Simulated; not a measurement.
Calculated with an electronic-structure code (gas phase, PBE0-D4/def2-TZVP geometries, no zero-point term in ΔE). CCSD(T)/CBS is the MP2 limit (def2-TZVPP, def2-QZVPP) plus CCSD(T) − MP2 in def2-TZVPP, frozen cores. Functionals use def2-TZVPP. B3LYP here is the variant with VWN-RPA as its local correlation; programs differ in this. One conformer a species, not always the lowest.

`C=COC[SiH3]` → `OC1([SiH3])CC1`  (isomerisation)

`C=COC[SiH3]`:

```xyz
13

C     1.095   -0.894   -1.894
C     1.043    0.342   -1.410
O     0.389    0.776   -0.314
C    -0.335   -0.193    0.422
Si   -1.148    0.661    1.897
H     1.670   -1.075   -2.791
H     0.592   -1.736   -1.439
H     1.558    1.169   -1.887
H    -1.096   -0.666   -0.213
H     0.336   -0.992    0.766
H    -1.904   -0.370    2.658
H    -2.084    1.714    1.430
H    -0.116    1.264    2.776
```

`OC1([SiH3])CC1`:

```xyz
13

O     0.463    1.676    0.437
C     0.102    0.347    0.137
Si    0.684   -0.270   -1.530
C     0.134   -0.561    1.326
C    -1.183   -0.158    0.744
H    -0.073    2.260   -0.108
H     0.187   -1.656   -1.743
H     2.168   -0.257   -1.613
H     0.141    0.611   -2.602
H     0.431   -0.089    2.254
H     0.476   -1.581    1.200
H    -1.762    0.574    1.294
H    -1.767   -0.894    0.204
```

CCSD(T)/CBS gives -6.0 kJ/mol.

Task: Another level gave -8.4 kJ/mol. Which?
A. B2PLYP/def2-TZVPP
B. B3LYP/def2-TZVPP
C. MP2/def2-TZVPP
D. SCS-MP2/def2-TZVPP

Result: D. SCS-MP2/def2-TZVPP -8.4, MP2/def2-TZVPP -18.1, B3LYP 11.4, B2PLYP 3.7 kJ/mol.

Largest T1 diagnostic among the species: 0.013.

From PBE to PBE0 (25 % exact exchange), in def2-TZVPP and without D4, ΔE moves by −9.1 kJ/mol. The D4 term adds −3.3 kJ/mol with B3LYP and −1.6 kJ/mol with PBE0; it sums over pairs of atoms, weighted by their polarisabilities, and B3LYP, whose exchange is more repulsive, gets the larger term.

CCSD(T)/CBS has its own doubt, a few kJ/mol and more with outer-core shells, so smaller differences from it don't rank the levels.

Wall-clock times of runs on species here (13 atoms): PBE0-D4/def2-TZVPP single point (2 runs), 2.2 to 4.8 s each; PBE0-D4/def2-TZVP relaxation (2 runs), 18 to 19 s each; MP2/def2-QZVPP single point (2 runs), 20 to 27 s each; CCSD(T)/def2-TZVPP single point (2 runs), 1.8 to 3.5 min each; PBE0-D4/def2-TZVP vibrational analysis, 2.9 min. They ran on 4 threads of Arm Neoverse V2 or Intel Xeon Platinum 8488C. The hosts were shared, and the program was a development build.
